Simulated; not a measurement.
All-electron atom: Pr3+ in [Kr] 4d10 4f2 5s2 5p5.75 6p0.25 (fractional occupations, a model configuration). All-electron calculation, scalar-relativistic Kohn-Sham, SCAN, spin-polarised, spherical densities, finite nucleus; open shells are filled with parallel spins first (spin-orbit coupling, left out, can overturn this in heavy ions); meta-GGA in the generalised Kohn-Sham scheme; Fermi nuclear charge, rms radius 4.8919 fm. Program: a radial shooting solver on a logarithmic mesh with Libxc functionals.

Local quantities along the radius. ELF = 1/(1 + alpha^2) is the electron localisation function; alpha = (tau - tau_W)/tau_unif compares the Pauli kinetic energy density with that of the uniform gas (summed over spins); s = |grad rho|/(2 (3 pi^2)^(1/3) rho^(4/3)) is the reduced gradient; 4 pi r^2 rho is in e/bohr. tau is taken from the large components.

r (bohr)	ELF	alpha	s	4 pi r^2 rho
0.001815	0.999	0.02555	0.6337	7.903
0.00246	0.999	0.02793	0.5807	12.67
0.003334	0.999	0.03209	0.5487	19.78
0.004519	0.998	0.03923	0.5351	29.76
0.006124	0.997	0.05193	0.5393	42.62
0.0083	0.994	0.07605	0.5620	57.13
0.01125	0.984	0.1265	0.6052	70.22
0.01524	0.944	0.2445	0.6669	77.43
0.02066	0.776	0.5374	0.7219	75.91
0.028	0.440	1.129	0.6722	69.65
0.03795	0.330	1.425	0.4347	70.55
0.05143	0.544	0.9147	0.2809	86.17
0.0697	0.742	0.5898	0.3522	101.9
0.09447	0.638	0.7531	0.4881	93.93
0.1291	0.340	1.393	0.4054	75.95
0.1749	0.525	0.9509	0.2144	83.17
0.237	0.757	0.5672	0.3833	84.88
0.3213	0.460	1.083	0.6622	49.78
0.4354	0.257	1.701	0.2579	32.65
0.5901	0.736	0.5987	0.2831	38.67
0.7997	0.603	0.8113	0.6097	25.55
1.084	0.284	1.587	0.6201	12.03
1.469	0.620	0.7830	0.5371	8.169
1.991	0.727	0.6130	1.040	4.057
2.698	0.189	2.072	2.260	0.9124
3.656	0.017	7.612	2.817	0.1578
4.955	0.071	3.626	3.631	0.05371
6.716	0.014	8.481	10.64	0.007927
9.102	0.000	69.37	47.17	0.0002457

On this mesh the ELF has minima near r = 0.038, 0.13, 0.37, 1.1, 3.7 bohr, which separate the shells, and maxima near 0.070 (0.74), 0.24 (0.76), 0.69 (0.74), 1.7 (0.74).

Timing: the calculation behind this needed 0.28 s on one thread of Intel Xeon Platinum 8375C. The host was shared, so the time is rough.
